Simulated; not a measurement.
`O[SiH](O)O[SiH](O)Cl` + `C=C[SiH2]O` → `C=C[Si@H](O)[Si@@H](O)Cl` + `O[SiH](O)O`  (formal exchange of groups at the Si–O bond)

Calculated with an electronic-structure code (gas phase, PBE0-D4/def2-TZVP geometries, no zero-point term in ΔE). CBS: MP2 limit from def2 TZ/QZ plus the TZ coupled-cluster correction, frozen cores. DFT in def2-TZVPP. B3LYP here is the variant with VWN-RPA as its local correlation; programs differ in this. Each species was taken in one conformer, which may not be the lowest.

`O[SiH](O)O[SiH](O)Cl`:

Cartesian coordinates in Å:
```
O -2.408 -1.138 0.708
Si -0.834 -1.183 0.313
O -0.699 -1.647 -1.246
O -0.127 0.286 0.501
Si 0.845 1.433 -0.079
O 1.914 1.960 1.020
Cl 1.847 0.613 -1.697
H -3.030 -0.819 0.052
H -0.193 -2.105 1.263
H 0.074 -1.347 -1.731
H 0.100 2.608 -0.543
H 2.511 1.338 1.438
```

`C=C[SiH2]O`:

Z-matrix (Å, degrees):
```
Si
C 1 1.857
O 1 1.649 2 111.4
H 1 1.491 2 108.7 3 122.7
H 1 1.484 2 111.0 3 -117.5
C 2 1.330 1 122.9 3 6.6
H 2 1.090 1 118.9 3 -173.1
H 3 0.958 1 117.3 2 72.7
H 6 1.087 2 121.4 1 0.7
H 6 1.086 2 122.4 1 -179.7
```

`C=C[Si@H](O)[Si@@H](O)Cl`:

Cartesian coordinates in Å:
```
C -1.704 -1.180 1.201
C -1.774 -0.716 -0.044
Si -0.501 0.391 -0.806
O -0.204 -0.191 -2.326
Si 1.483 0.403 0.453
O 2.590 1.157 -0.501
Cl 1.204 1.459 2.215
H -2.483 -1.805 1.628
H -0.870 -0.952 1.860
H -2.642 -0.984 -0.646
H -0.994 1.798 -0.882
H 0.409 0.309 -2.868
H 1.995 -0.921 0.898
H 3.492 1.232 -0.183
```

`O[SiH](O)O`:

Z-matrix (Å, degrees):
```
Si
O 1 1.641
O 1 1.633 2 105.0
O 1 1.630 2 114.4 3 -119.5
H 1 1.476 2 110.6 3 122.9
H 2 0.958 1 117.9 3 -173.6
H 3 0.958 1 116.6 2 25.4
H 4 0.959 1 117.6 2 72.3
```

```json
{"level": "PBE-D4", "ΔE (kJ/mol)": "121.6"}
{"level": "PBE0-D4", "ΔE (kJ/mol)": "132.0"}
{"level": "B2PLYP", "ΔE (kJ/mol)": "151.9"}
{"level": "B3LYP", "ΔE (kJ/mol)": "147.5"}
{"level": "MP2/def2-TZVPP", "ΔE (kJ/mol)": "154.0"}
{"level": "CCSD/def2-TZVPP", "ΔE (kJ/mol)": "152.7"}
{"level": "HF/CBS(def2)", "ΔE (kJ/mol)": "177.3"}
{"level": "MP2/CBS(def2)", "ΔE (kJ/mol)": "153.2"}
```

Problem. What does CCSD(T)/CBS give? (An estimate is asked.)

Solution. The program gave: +148.5 kJ/mol. The listed levels differ from it by -26.9, -16.5, 3.4, -1.0, 5.5, 4.2, 28.8, 4.7 kJ/mol.

Largest T1 diagnostic among the species: 0.012.

From PBE to PBE0 (25 % exact exchange), in def2-TZVPP and without D4, ΔE moves by +10.5 kJ/mol. In def2-TZVPP, CCSD(T) changes the Hartree–Fock value by −24.8 kJ/mol (the triples alone add −3.4 kJ/mol) and MP2 changes it by −20.1 kJ/mol.

CCSD(T)/CBS has its own doubt, a few kJ/mol and more with outer-core shells, so smaller differences from it don't rank the levels.

Wall-clock times of runs on species here (8 to 14 atoms): PBE-D4/def2-TZVPP single point (4 runs), 2.2 to 5.5 s each on 2 threads, plus one NVIDIA H100 GPU for 2 of the runs; PBE0-D4/def2-TZVPP single point (4 runs), 1.9 to 5.5 s each on 2 threads, plus one NVIDIA H100 GPU for 2 of the runs; CCSD(T)/def2-TZVPP single point (4 runs), 8 s to 2.8 min each on 2 threads, plus one NVIDIA H100 GPU for 2 of the runs; PBE0-D4/def2-TZVP relaxation (4 runs), 28 to 80 s each on 2 threads, plus one NVIDIA H100 GPU for 2 of the runs; PBE0-D4/def2-TZVP vibrational analysis (2 runs), 90 s to 4 min each on 2 threads. The processor was AMD EPYC 7R13 (where recorded). Some hosts and some GPUs were shared with other jobs. The program was a development build.
